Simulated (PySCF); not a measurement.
Compound: C3H3AuN2S (singlet state).
Structure used (PBE0-D3(BJ)/def2-SVP), in Å, numbered top down from 1:
```
atom  x, y, z in Å
Au1    0.0415    0.0138   -1.4676
N2     0.0357    0.0081    0.4947
C3     0.0229    0.0015    1.6475
C4     0.0043   -0.0077    3.0928
H5     0.9058    0.4880    3.4823
H6    -0.0229   -1.0443    3.4592
H7    -0.8854    0.5261    3.4576
N8     0.0435    0.0173   -3.3991
C9     0.0097   -0.0186   -4.5836
S10   -0.0306   -0.0610   -6.1795
```

Method: PBE0-D3(BJ)/def2-SVP geometry optimisation, gas phase, def2 core potentials past Kr in PySCF.

Which atoms are bound to Au1, and at what distances?

2 atoms: N8 1.931 Å, N2 1.962 Å. The nearest atom not counted as bound is C3, at 3.12 Å (others tie with it).

What is the shape at Au1?

Linear: angle 179.9°. The Au–N distances aren't all alike: 1.931 to 1.962 Å.

What are the other bond lengths?

N2–C3 1.153 Å; C3–C4 1.445 Å; C4–H5, C4–H6, C4–H7 1.100 Å; N8–C9 1.186 Å; C9–S10 1.597 Å.

Give some angles away from the centre.

Au1–N2–C3 179.5°, N2–C3–C4 179.9°, Au1–N8–C9 177.5°, N8–C9–S10 179.7°.

Point group: near C3v, missed by 0.18 Å at most; the miss may be what the optimiser left on a soft mode (Cs holds within 0.08 Å). Charge 0, singlet. Not checked by PBE0-D3(BJ)/def2-SVP frequencies.

Hardware: one thread, Arm Neoverse V2 (aarch64), no GPU, shared host with 96 logical CPUs at a one-minute load of 35. Cost: 57 s, 0.51 GiB resident at most. That covers the optimisation of the geometry.
